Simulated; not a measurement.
Species: Hf. Configuration: [Xe] 4f14 5d2 6s2. Calculated with a radial shooting solver on a logarithmic mesh with Libxc functionals: scalar-relativistic Kohn-Sham, PBE, spin-polarised, spherical densities, finite nucleus; open shells are filled with parallel spins first (spin-orbit coupling, left out, can overturn this in heavy ions); Fermi nuclear charge, rms radius 5.347 fm.

Normalised radial functions P(r) = r R(r), r in bohr:

```
   r/bohr * 5p up, o 5d up, + 5d down (the largest magnitude, 0.968, reaches the edge; | marks zero, & curves that meet)
 0.002932                             &
 0.004037                             &
  0.00556                             &*
 0.007656                             &*
  0.01063                             & *
  0.01464                             &  *
  0.02016                             &   *
  0.02776                             |&    *
  0.03823                             |&     *
  0.05264                             | &   *
   0.0725                             | *&
  0.09984                         *   |    &
   0.1375                    *        |    &
   0.1893                      *      | &
   0.2607                          &  |   *
   0.3591                      &      |            *
   0.4945                       &     |        *
    0.681                     *       |&
   0.9378     *                       |         &
    1.291  *                          |               +o
    1.793           *                 |                 &
    2.469                     *       |               &
      3.4                           * |          &
    4.682                             *     o+
    6.448                             *  o+
     8.88                             *&
    12.23                             &
    16.84                             &
```

5p up: eigenvalue -35.836 eV, 3 radial nodes at r = 0.0818, 0.238, 0.597 bohr, <r> = 1.35 bohr, 90 % of the charge inside 1.98 bohr. 5d up: eigenvalue -3.095 eV, 2 radial nodes at r = 0.220, 0.667 bohr, <r> = 2.47 bohr, 90 % of the charge inside 4.08 bohr. 5d down (empty): eigenvalue -2.032 eV, 2 radial nodes at r = 0.220, 0.666 bohr, <r> = 2.61 bohr, 90 % of the charge inside 4.42 bohr.

The calculation behind this needed 0.38 s of wall time on one thread (processor not recorded).
